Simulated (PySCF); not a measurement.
Magnetic shielding above rings: a mixed set.

Probes without a nucleus sit at each ring's centroid and 1 Å off its mean plane on both sides; NICS is minus the shielding there, NICSzz its component along the normal. Level: GIAO PBE0/pcSseg-1 (PySCF, non-relativistic, gas phase) on the GFN2-xTB geometries, one conformer each. Atom numbers follow the mapped SMILES.

Question: Order these rings by mean NICS(1)zz, lowest (most negative) first (ppm).
A. ring C5–C6–C7–N9 in `[H]/[N:4]=[CH:3]/[C:2](=[CH2:1])[C@H:5]1[CH2:6][C:7](=[S:8])[NH:9]1`
B. ring P3–C4–C5–Si6–C8–C9 in `[CH2:1]=[CH:2][P:3]1[CH2:4][CH2:5][SiH:6]([SiH3:7])[CH2:8][CH2:9]1`
C. ring C2–N3–N4–C5–S9 in `[CH3:1][c:2]1[n:3][n:4][c:5]([CH:6]2[CH2:7][CH2:8]2)[s:9]1`
D. ring N3–N4–C5–C7–C8 in `[CH3:1][CH2:2][n:3]1[n:4][c:5]([F:6])[cH:7][c:8]1[C:9]([F:10])([F:11])[F:12]`
E. ring C2–C3–C4–C5–C6–C8 in `[CH3:1][C@H:2]1[CH2:3][CH+:4][CH:5]=[C:6]([F:7])[CH2:8]1` (charge +1)
F. ring C5–C6–S7–N8–N9 in `[CH3:1][O:2][C:3](=[O:4])[c:5]1[cH:6][s:7][n:8][n:9]1`
G. ring C2–O3–C4–O5–Si6–C7–O9 in `[CH3:1][C@@H:2]1[O:3][CH2:4][O:5][SiH2:6][C@@H:7]([CH3:8])[O:9]1`

Answer: F (-32.4), D (-26.7), C (-22.6), A (-1.0), E (0.9), G (2.8), B (4.3).

```csv
SMILES,ring,NICS(0),NICS(1),NICS(1)zz,HOMA,rms pucker (Å),ring atoms with four or more neighbours
COC(=O)c1csnn1,5-membered ring with 2 N and S; formal bonds all aromatic,-12.6,-13.6,-32.4,–,0.00,0
CCn1nc(F)cc1C(F)(F)F,5-membered ring with 2 N; formal bonds all aromatic,-14.6,-11.1,-26.7,0.97,0.00,0
Cc1nnc(C2CC2)s1,5-membered ring with 2 N and S; formal bonds all aromatic,-10.4,-10.8,-22.6,0.62,0.00,0
[H]/N=C/C(=C)[C@H]1CC(=S)N1,4-membered ring with N; formal bonds all single,-1.7,-1.4,-1.0,–,0.00,2
C[C@H]1C[CH+]C=C(F)C1,"6-membered carbocycle; formal bonds 1 double, 5 single",2.2,-1.4,0.9,–,0.17,3
C[C@@H]1OCO[SiH2][C@@H](C)O1,7-membered ring with 3 O and Si; formal bonds all single,-2.6,-1.9,2.8,–,0.34,4
C=CP1CC[SiH]([SiH3])CC1,6-membered ring with P and Si; formal bonds all single,-2.9,-2.3,4.3,–,0.31,5
```

NICS(0) gives another order. The isotropic NICS(1) gives another order. HOMA uses Krygowski's 1993 parameters; it is left out where a ring has a four-coordinate atom, a triple bond, no multiple bond or a kind of bond without parameters. NICS(1) and NICS(1)zz are means over the two faces.

Time and hardware: 7 timed runs behind this (PBE0/pcSseg-1 NMR shielding; inputs of 13 to 24 atoms) took 26 s to 3.4 min of wall time each (median 53 s), on one thread of various Arm Neoverse and Intel Xeon processors (where recorded). Some hosts were shared, so the times are rough.
